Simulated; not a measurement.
Results of a calculation; reference values are marked as such.
Species: neutral tantalum. Configuration: [Xe] 4f14 5d3 6s2. Level of theory: scalar-relativistic Kohn-Sham, r2SCAN, spin-unpolarised, spherical densities, finite nucleus; meta-GGA in the generalised Kohn-Sham scheme; Fermi nuclear charge, rms radius 5.3507 fm (a radial shooting solver on a logarithmic mesh with Libxc functionals).

Normalised radial functions P(r) = r R(r), r in bohr:

```
   r/bohr * 4f (the largest magnitude, 1.27, reaches the edge; | marks zero)
 0.000689 *
 0.001096 *
 0.001729 *
  0.00275 *
 0.004339 *
   0.0069 *
  0.01089 *
  0.01731 *
  0.02732 *
  0.04345 |*
  0.06855 | *
    0.109 |       *
    0.172 |                     *
   0.2736 |                                          *
   0.4316 |                                                      *
   0.6865 |                                            *
    1.083 |                       *
    1.723 |       *
    2.718 | *
    4.322 *
    6.819 *
    10.85 *
```

4f: eigenvalue -25.117 eV, 0 radial nodes, <r> = 0.639 bohr, 90 % of the charge inside 1.07 bohr.

Time and hardware: the calculation behind this took 0.13 s on one thread of Arm Neoverse V2. The host was shared with other jobs.
